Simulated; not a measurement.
All-electron atom: Pm3+ in [Kr] 4d10 4f4 5s1.75 5p6 6p0.25 (fractional occupations, a model configuration). All-electron calculation, Dirac Kohn-Sham, PBEsol, spin-unpolarised, spherical densities, point nucleus; open shells fill j = l - 1/2 first. Program: a radial shooting solver on a logarithmic mesh with Libxc functionals.

Spin-orbit splittings of the eigenvalues, e(l+1/2) - e(l-1/2), with zeta = 2 splitting/(2l+1) and mean radii in bohr:

shell  occ.  splitting (eV)  zeta (eV)  <r> j=l-1/2  <r> j=l+1/2
2p        6           559.8      373.2      0.08246      0.08898
3p        6           112.5      75.02       0.2499       0.2625
3d       10           24.39      9.756       0.2340       0.2379
4p        6           24.73      16.49       0.6071       0.6355
4d       10           4.417      1.767       0.6794       0.6894
4f        4          0.5330     0.1523       0.9262       0.9357
5p        6           3.728      2.485        1.550        1.627
5d        0          0.4008     0.1603        2.183        2.214
6p     0.25          0.6846     0.4564        3.703        3.843

Time and hardware: the run behind this needed 0.21 s on one thread (processor not recorded).
